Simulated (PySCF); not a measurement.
Method used: delta-SCF UKS SCAN, pcX-2 on the ionised atom, pcseg-1 elsewhere, spin-free X2C in PySCF. Geometries: PBE0-D3(BJ)/def2-SVP; isolated species, one conformer each. Values against the vacuum level.

Problem. Order these sites by rising C 1s binding energy.
A. C3 in `[CH3:1][C:2]#[C:3][CH:4]=[C:5]=[O:6]`
B. C5 in `[CH2:1]=[C:2]=[C:3]=[CH:4][CH:5]=[O:6]`
C. C4 in `[CH2:1]=[CH:2][NH:3][CH:4]=[O:5]`
D. C2 in `[CH2:1]=[CH:2][C:3]([NH2:4])=[O:5]`

Solution. A (290.39 eV), D (290.98 eV), B (293.09 eV), C (293.78 eV).

The highest is bonded to O (double bond), N and H, the lowest to C (triple bond) and C; the range is 3.39 eV.

Problem. Rank by computed O 1s binding energy, lowest first.
A. Oxygen in `C(NC=O)=C`
B. Oxygen in `CC#CC=C=O`
C. Oxygen in `C=CC(N)=O`

Solution. C (536.82 eV), A (537.31 eV), B (539.91 eV).

From the lowest up, the atoms are bonded to: C (double bond) (536.82); C (double bond) (537.31); C (double bond) (539.91).

Problem. Rank by computed N 1s binding energy, lowest first.
A. Nitrogen in `[SiH3]N[SiH2]P`
B. Nitrogen in `C=CC(N)=O`
C. Nitrogen in `C(NC=C)=O`

Solution. A (404.30 eV), B (406.04 eV), C (406.58 eV).

The highest is bonded to 2 C and H, the lowest to H and 2 Si; the range is 2.28 eV.

1 of these hole states is spin-contaminated (⟨S²⟩ 0.94, against 0.75; counted from 0.85) and less certain.

Cost: 5 timed runs behind this (inputs of 10 to 12 atoms) needed 27 to 47 s of wall time each (median 42 s), on one thread of Arm Neoverse V1 (where recorded). Some hosts were shared, so the times are rough.
